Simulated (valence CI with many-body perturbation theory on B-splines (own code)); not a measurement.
Which ion has this spectrum?

A relativistic CI+MBPT calculation for an atom or ion with 6 electrons gives these levels (eV):

```csv
J,Parity,E,g
0,even,0,
1,even,6079,1.44
2,even,6093,1.09
2,odd,6587,1.43
1,odd,6724,1.10
2,even,12244,1.26
0,even,12344,
2,odd,12636,1.52
3,odd,12680,1.25
0,odd,12799,
1,odd,12832,1.28
2,odd,12834,1.01
1,odd,12842,1.23
2,even,13371,1.27
```

The energies are calculated, and their last digits are not significant.

**Question.** Which is it?
A. No96+
B. Fm94+
C. Es93+
D. Md95+

**Answer.** B. Fm94+, ground level (2s^2 2p1/2^2) J=0.

The run behind this took 94 s of wall time on one thread of AMD EPYC 7R43 (Zen 3). The host was shared with other jobs.
